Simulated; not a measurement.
Dy III, configuration [Xe] 4f9 5f1 (not the ground configuration). Method: Dirac Kohn-Sham, PW91, spin-unpolarised, spherical densities, finite nucleus; open shells fill j = l - 1/2 first; Fermi nuclear charge, rms radius 5.2218 fm; computed with a radial shooting solver on a logarithmic mesh with Libxc functionals.

Normalised radial functions P(r) = r R(r) (large component), r in bohr:

r           4d5/2   4f5/2
0.001993   0.0000  0.0000
0.002745   0.0001  0.0000
0.00378    0.0003  0.0000
0.005205   0.0008  0.0000
0.007168   0.0019  0.0000
0.009872   0.0047  0.0000
0.01359    0.0113  0.0001
0.01872    0.0261  0.0004
0.02578    0.0580  0.0013
0.03551    0.1222  0.0038
0.04889    0.2391  0.0110
0.06733    0.4231  0.0300
0.09273    0.6498  0.0756
0.1287     0.8105  0.1762
0.1773     0.6897  0.3558
0.2441     0.1323  0.6202
0.3362    -0.7154  0.9107
0.463     -1.3440  1.1034
0.6376    -1.3306  1.0896
0.878     -0.8335  0.8875
1.209     -0.3336  0.6067
1.665     -0.0798  0.3459
2.293     -0.0099  0.1577
3.158     -0.0005  0.0535
4.349     0.0000  0.0120
5.989     0.0000  0.0015
8.248     0.0000  0.0001
11.36     0.0000  0.0000
15.64      0.0000  0.0000

4d5/2: eigenvalue -177.11 eV, 1 radial node at r = 0.258 bohr, <r> = 0.612 bohr, 90 % of the charge inside 0.921 bohr. 4f5/2: eigenvalue -29.750 eV, 0 radial nodes, <r> = 0.801 bohr, 90 % of the charge inside 1.37 bohr.

Run time: the run behind this took 0.27 s of wall time on one thread (processor not recorded).
